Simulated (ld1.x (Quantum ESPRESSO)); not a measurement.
# Building the TM potential for Cl (Z = 17) (BLYP, non-relativistic).

The input file (ld1.x (Quantum ESPRESSO) 7.5):

```
&input
   title='Cl', zed=17., rel=0, dft='BLYP', iswitch=3,
   config='[Ne] 3s2 3p5',
   nld=2, rlderiv=1.55, eminld=-3.0, emaxld=5.0, deld=0.02
 /
 &inputp
   pseudotype=2, tm=.true., lloc=0,
   nlcc=.true., new_core_ps=.true.,
   file_pseudopw='Cl.UPF', file_wfcaegen='ae.wfc', file_wfcncgen='nc.wfc', file_beta='beta', file_chi='chi'
 /
2
3P  2  1   5.00   0.00  1.40  1.40  0.0
3S  1  0   2.00   0.00  1.35  1.35  0.0
 &test
   configts(1)='3s2 3p5'
 /
```

Command:

```bash
ld1.x < Cl.in > Cl.out
```

Resulting log (shortened: banner, matrices, multipoles, cross overlaps and the repeated all-electron block are left out):

```
Program LD1 v.7.5
     --------------------------- All-electron run ----------------------------

     Cl

     atomic number is 17.00
     dft =BLYP   lsd =0 sic =0 latt =0  beta=0.20 tr2=1.0E-14
     Exchange-correlation= BLYP
                           (   1   3   1   3   0   0   0)
     mesh =1157 r(mesh) = 101.16842 a.u. xmin = -7.00 dx = 0.01250
     1 Ry =  13.60569312 eV

     n l     nl                  e(Ry)          e(Ha)          e(eV)
     1 0     1S 1( 2.00)      -201.5362      -100.7681     -2742.0395
     2 0     2S 1( 2.00)       -18.4386        -9.2193      -250.8701
     2 1     2P 1( 6.00)       -14.0877        -7.0439      -191.6735
     3 0     3S 1( 2.00)        -1.4977        -0.7489       -20.3775
     3 1     3P 1( 5.00)        -0.6228        -0.3114        -8.4736

     final scf error:  7.6E-15 reached in  32 iterations

     Etot =    -920.316481 Ry,    -460.158240 Ha,  -12521.543616 eV

     Ekin =     919.259593 Ry,     459.629796 Ha,   12507.163917 eV
     Encl =   -2189.217905 Ry,   -1094.608953 Ha,  -29785.826998 eV
     Eh   =     405.966909 Ry,     202.983454 Ha,    5523.461180 eV
     Exc  =     -56.325077 Ry,     -28.162539 Ha,    -766.341716 eV

     normalization and overlap integrals

     s(1S/1S) =  1.000000  <r> =   0.0914  <r2> =    0.0112  r(max) =   0.0596
     s(2S/2S) =  1.000000  <r> =   0.4467  <r2> =    0.2371  r(max) =   0.3649
     s(2P/2P) =  1.000000  <r> =   0.4077  <r2> =    0.2072  r(max) =   0.3025
     s(3S/3S) =  1.000000  <r> =   1.5395  <r2> =    2.7636  r(max) =   1.2895
     s(3P/3P) =  1.000000  <r> =   1.8497  <r2> =    4.1425  r(max) =   1.4252

     ------------------------ End of All-electron run ------------------------

     --------------------- Generating NC pseudopotential ---------------------

      Generating local pot.: lloc=0, matching radius rcloc =   1.3500

      Computing core charge for nlcc:

       r > 0.79 : true rho core
      Core charge pseudized with two Bessel functions
      Integrated core pseudo-charge :   5.19

      Wfc   3P  rcut= 1.407  Using Troullier-Martins method

     ------------------- End of pseudopotential generation -------------------

     Computing logarithmic derivative in   1.54582
     Computing logarithmic derivative in   1.54582
     Computing the partial wave expansion
       no projector for channel:   0
     R is outside the sphere for l=    1 j= 0.00

     ---------------------- Testing the pseudopotential ----------------------

     Cl

     atomic number is 17.00   valence charge is  7.00
     dft =BLYP   lsd =0 sic =0 latt =0  beta=0.20 tr2=1.0E-14
     mesh =1157 r(mesh) = 101.16842 xmin = -7.00 dx = 0.01250

     n l     nl             e AE (Ry)        e PS (Ry)    De AE-PS (Ry)
     1 0     3S   1( 2.00)       -1.49772       -1.49772        0.00000
     2 1     3P   1( 5.00)       -0.62280       -0.62280       -0.00000

     eps = 3.1E-15  iter = 16

     Etot =    -920.316481 Ry,    -460.158240 Ha,  -12521.543616 eV
     Etotps =   -42.840504 Ry,     -21.420252 Ha,    -582.874752 eV

     Ekin =      10.787062 Ry,       5.393531 Ha,     146.765459 eV
     Encl =     -58.437631 Ry,     -29.218816 Ha,    -795.084481 eV
     Ehrt =      25.224492 Ry,      12.612246 Ha,     343.196702 eV
     Ecxc =     -19.032702 Ry,      -9.516351 Ha,    -258.953098 eV
     (Ecc =     -12.909414 Ry,      -6.454707 Ha,    -175.641523 eV)
     Epseu=      -1.381726 Ry,      -0.690863 Ha,     -18.799334 eV

     ---------------------- End of pseudopotential test ----------------------
```

Generation and configuration tests took about 0.62 s on one core of a shared server CPU.

Transferability test of the new file with ld1.x, input:

```
&input
   title='Cl', zed=17., rel=0, dft='BLYP', iswitch=2,
   config='[Ne] 3s2 3p5'
 /
 &test
   file_pseudo='Cl.UPF', nconf=8,
   configts(1)='3s2 3p5',
   configts(2)='3s2 3p4',
   configts(3)='3s2 3p3',
   configts(4)='3s2 3p2',
   configts(5)='3s1 3p5',
   configts(6)='3s1 3p6',
   configts(7)='3s2 3p5.3',
   configts(8)='3s2 3p1'
 /
```

```bash
ld1.x < Cl.test.in > Cl.test.out
```

Pseudopotential blocks of its output, shortened (energy terms left out):

```
     ---------------------- Testing the pseudopotential ----------------------

     n l     nl             e AE (Ry)        e PS (Ry)    De AE-PS (Ry)
     1 0     3S   1( 2.00)       -1.49772       -1.49772        0.00000
     2 1     3P   1( 5.00)       -0.62280       -0.62280       -0.00000

     eps = 3.1E-15  iter = 16

     Etot =    -920.316481 Ry,    -460.158241 Ha,  -12521.543617 eV
     Etotps =   -42.840504 Ry,     -21.420252 Ha,    -582.874752 eV

     ---------------------- End of pseudopotential test ----------------------

          ---------------------- Testing the pseudopotential ----------------------

     n l     nl             e AE (Ry)        e PS (Ry)    De AE-PS (Ry)
     1 0     3S   1( 2.00)       -2.33307       -2.33217       -0.00091
     2 1     3P   1( 4.00)       -1.41765       -1.41689       -0.00077

     eps = 2.7E-15  iter =  9

     Etot =    -919.306199 Ry,    -459.653099 Ha,  -12507.798023 eV
     Etotps =   -41.830528 Ry,     -20.915264 Ha,    -569.133329 eV
     dEtot_ae =       1.010283 Ry
     dEtot_ps =       1.009976 Ry,   Delta E=       0.000307 Ry

     ---------------------- End of pseudopotential test ----------------------

          ---------------------- Testing the pseudopotential ----------------------

     n l     nl             e AE (Ry)        e PS (Ry)    De AE-PS (Ry)
     1 0     3S   1( 2.00)       -3.27384       -3.27092       -0.00292
     2 1     3P   1( 3.00)       -2.31857       -2.31586       -0.00271

     eps = 7.3E-15  iter =  8

     Etot =    -917.445990 Ry,    -458.722995 Ha,  -12482.488596 eV
     Etotps =   -39.971941 Ry,     -19.985970 Ha,    -543.845958 eV
     dEtot_ae =       2.870491 Ry
     dEtot_ps =       2.868564 Ry,   Delta E=       0.001928 Ry

     ---------------------- End of pseudopotential test ----------------------

          ---------------------- Testing the pseudopotential ----------------------

     n l     nl             e AE (Ry)        e PS (Ry)    De AE-PS (Ry)
     1 0     3S   1( 2.00)       -4.29957       -4.29323       -0.00634  !
     2 1     3P   1( 2.00)       -3.30688       -3.30060       -0.00628  !

     eps = 1.1E-16  iter =  9

     Etot =    -914.639971 Ry,    -457.319985 Ha,  -12444.310763 eV
     Etotps =   -37.170268 Ry,     -18.585134 Ha,    -505.727264 eV
     dEtot_ae =       5.676510 Ry
     dEtot_ps =       5.670236 Ry,   Delta E=       0.006274 Ry

     ---------------------- End of pseudopotential test ----------------------

          ---------------------- Testing the pseudopotential ----------------------

     n l     nl             e AE (Ry)        e PS (Ry)    De AE-PS (Ry)
     1 0     3S   1( 1.00)       -2.37883       -2.37782       -0.00102
     2 1     3P   1( 5.00)       -1.45725       -1.45637       -0.00088

     eps = 2.2E-16  iter =  9

     Etot =    -918.387651 Ry,    -459.193826 Ha,  -12495.300553 eV
     Etotps =   -40.912122 Ry,     -20.456061 Ha,    -556.637774 eV
     dEtot_ae =       1.928830 Ry
     dEtot_ps =       1.928382 Ry,   Delta E=       0.000447 Ry

     ---------------------- End of pseudopotential test ----------------------

          ---------------------- Testing the pseudopotential ----------------------

     n l     nl             e AE (Ry)        e PS (Ry)    De AE-PS (Ry)
     1 0     3S   1( 1.00)       -1.54458       -1.54444       -0.00014
     2 1     3P   1( 6.00)       -0.66133       -0.66120       -0.00014

     eps = 9.4E-15  iter =  7

     Etot =    -919.437326 Ry,    -459.718663 Ha,  -12509.582100 eV
     Etotps =   -41.961355 Ry,     -20.980678 Ha,    -570.913322 eV
     dEtot_ae =       0.879155 Ry
     dEtot_ps =       0.879149 Ry,   Delta E=       0.000006 Ry

     ---------------------- End of pseudopotential test ----------------------

          ---------------------- Testing the pseudopotential ----------------------

     n l     nl             e AE (Ry)        e PS (Ry)    De AE-PS (Ry)
     1 0     3S   1( 2.00)       -1.27301       -1.27313        0.00012
     2 1     3P   1( 5.30)       -0.40983       -0.40991        0.00007

     eps = 1.0E-14  iter = 10

     Etot =    -920.471040 Ry,    -460.235520 Ha,  -12523.646495 eV
     Etotps =   -42.995077 Ry,     -21.497538 Ha,    -584.977820 eV
     dEtot_ae =      -0.154559 Ry
     dEtot_ps =      -0.154573 Ry,   Delta E=       0.000014 Ry

     ---------------------- End of pseudopotential test ----------------------

          ---------------------- Testing the pseudopotential ----------------------

     n l     nl             e AE (Ry)        e PS (Ry)    De AE-PS (Ry)
     1 0     3S   1( 2.00)       -5.39665       -5.38541       -0.01124  !
     2 1     3P   1( 1.00)       -4.36991       -4.35819       -0.01172  !

     eps = 1.1E-15  iter =  9

     Etot =    -910.807323 Ry,    -455.403661 Ha,  -12392.164926 eV
     Etotps =   -33.346462 Ry,     -16.673231 Ha,    -453.701729 eV
     dEtot_ae =       9.509158 Ry
     dEtot_ps =       9.494042 Ry,   Delta E=       0.015116 Ry

     ---------------------- End of pseudopotential test ----------------------
```
